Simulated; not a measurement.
Values are calculated unless marked as measured or tabulated.
Cm XLII, 55 electrons, occupied as [Kr] 4d10 4f9 (the NIST ground configuration).

Code: a radial shooting solver on a logarithmic mesh with Libxc functionals. Model: Dirac Kohn-Sham, relativistic LDA (MacDonald-Vosko exchange, VWN5 correlation), spin-unpolarised, spherical densities, finite nucleus; open shells fill j = l - 1/2 first; Fermi nuclear charge, rms radius 5.8153 fm.

Energy parts (hartree):
| part | energy |
|---|---|
| total | -30286.3897 |
| kinetic | 37941.8963 |
| electron-nucleus | -75660.7855 |
| Hartree | 7790.6281 |
| exchange-correlation | -358.1286 |

Orbitals (lengths in bohr, moments of r in powers of bohr; r(max) is where P^2 peaks):
orbital  occ.  eigenvalue (hartree)      <r^2>       <r^4>    r(max)  small-component weight
1s1/2       2             -4738.148  0.0002343   1.591e-07  0.007561                1.40e-01
2s1/2       2             -947.5153   0.003421  0.00002105   0.04570                3.32e-02
2p1/2       2             -918.4746   0.002332  0.00001185   0.03220                3.34e-02
2p3/2       4             -747.0437   0.003487  0.00002391   0.04161                2.78e-02
3s1/2       2             -284.9560    0.02200   0.0007352    0.1290                1.16e-02
3p1/2       2             -271.5310    0.01963   0.0006155    0.1189                1.15e-02
3p3/2       4             -231.2396    0.02556    0.001019    0.1374                9.88e-03
3d3/2       4             -210.0082    0.01901   0.0006323    0.1051                9.78e-03
3d5/2       6             -201.9562    0.02057   0.0007285    0.1100                9.38e-03
4s1/2       2             -113.0401    0.09609     0.01306    0.2823                4.54e-03
4p1/2       2             -106.8656    0.09437     0.01286    0.2770                4.45e-03
4p3/2       4             -95.23957     0.1167     0.01941    0.3102                3.86e-03
4d3/2       4             -85.45790     0.1112     0.01845    0.2950                3.68e-03
4d5/2       6             -83.23845     0.1176     0.02051    0.3040                3.54e-03
4f5/2       6             -70.67159     0.1002     0.01630    0.2498                3.23e-03
4f7/2       3             -70.02186     0.1028     0.01707    0.2535                3.18e-03
5s1/2       0             -59.09861     0.3171      0.1353    0.5371                2.08e-03
5p1/2       0             -56.26436     0.3242      0.1427    0.5414                2.03e-03
5p3/2       0             -51.94271     0.3797      0.1947    0.5907                1.84e-03

The highest occupied level is 4f7/2 at -1905.4 eV. For comparison, the ionisation energy in NIST's Atomic Spectra Database is 1890 eV (theoretical). In exact Kohn-Sham theory the highest level is minus the ionisation energy, but local and semilocal functionals leave it too shallow, through self-interaction and a potential that decays too fast; potentials with the right tail come closer.

Beside tabulated values, note that spin-unpolarised runs miss the spin-polarisation part of the exchange energy of open shells.

The run behind this needed 0.13 s of wall time on one thread (processor not recorded).
